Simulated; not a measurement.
`CB1O[SiH]1[GeH3]` + `O[Si]O` → `CO[Si]O` + `[GeH3][SiH]1BO1`  (substitution at a C–B bond)

Isolated molecules relaxed with PBE0-D4/def2-TZVP; ΔE leaves out vibrations. CBS: MP2 limit from def2 TZ/QZ plus the TZ coupled-cluster correction, frozen cores. This one scheme is used for every species. DFT in def2-TZVPP. For Ge outer-core shells are correlated without core-valence functions, which leaves a few kJ/mol of doubt a bond. Scalar relativity is left out up to krypton. Each species was taken in one conformer, which may not be the lowest.

`CB1O[SiH]1[GeH3]`:

```xyz
12

C     1.279    2.235    0.530
B     0.902    0.754    0.302
O     0.826   -0.324    1.099
Si    0.368   -0.901   -0.502
Ge   -1.837   -1.781   -0.525
H     0.446    2.883    0.245
H     2.118    2.515   -0.114
H     1.547    2.436    1.571
H     1.362   -1.900   -0.981
H    -1.938   -3.089    0.279
H    -2.815   -0.756    0.071
H    -2.258   -2.074   -1.975
```

`O[Si]O`:

Z-matrix (Å, degrees):
```
O
Si 1 1.642
H 1 0.964 2 117.5
O 2 1.663 1 99.4 3 0.0
H 4 0.960 2 116.1 1 180.0
```

`CO[Si]O`:

```xyz
8

C     0.782   -0.904   -0.535
O    -0.006   -0.035    0.250
Si   -0.904    1.212   -0.369
O    -1.552    1.799    1.023
H     1.824   -0.841   -0.212
H     0.732   -0.655   -1.601
H     0.436   -1.931   -0.400
H    -1.312    1.354    1.843
```

`[GeH3][SiH]1BO1`:

Z-matrix (Å, degrees):
```
Ge
Si 1 2.373
H 1 1.538 2 111.3
H 1 1.536 2 109.6 3 120.9
H 1 1.538 2 109.3 3 -119.8
B 2 1.906 1 125.4 3 -116.3
O 2 1.767 1 112.1 3 -69.8
H 2 1.487 1 112.7 3 54.5
H 6 1.190 2 165.0 1 -96.0
```

| level | ΔE (kJ/mol) |
| --- | --- |
| ωB97M-V | 114.1 |
| r2SCAN | 116.9 |

Q: What does CCSD(T)/CBS give? (Best estimate.)

A: Computed: +115.2 kJ/mol. The listed levels differ from it by -1.1, 1.7 kJ/mol.

Largest T1 diagnostic among the species: 0.015.

In def2-TZVPP, CCSD(T) changes the Hartree–Fock value by +10.6 kJ/mol (the triples alone add +0.5 kJ/mol) and MP2 changes it by +16.6 kJ/mol.

CCSD(T)/CBS has its own doubt, a few kJ/mol and more with outer-core shells, so smaller differences from it don't rank the levels.

Wall-clock times of runs on species here (5 to 12 atoms): PBE0-D4/def2-TZVPP single point (4 runs), 0.6 to 4 s each; B97M-V/def2-TZVPP single point (3 runs), 1.8 to 6 s each; wB97M-V/def2-TZVPP single point (4 runs), 2.4 to 14 s each; PBE0-D4/def2-TZVP relaxation (4 runs), 5.5 to 69 s each; CCSD(T)/def2-TZVPP single point (4 runs), 3.7 s to 5.1 min each; PBE0-D4/def2-TZVP vibrational analysis (3 runs), 16 to 85 s each. They ran on 2 to 4 threads of AMD EPYC 9R45 or Arm Neoverse V2 (where recorded). Some hosts were shared, and the program was a development build.
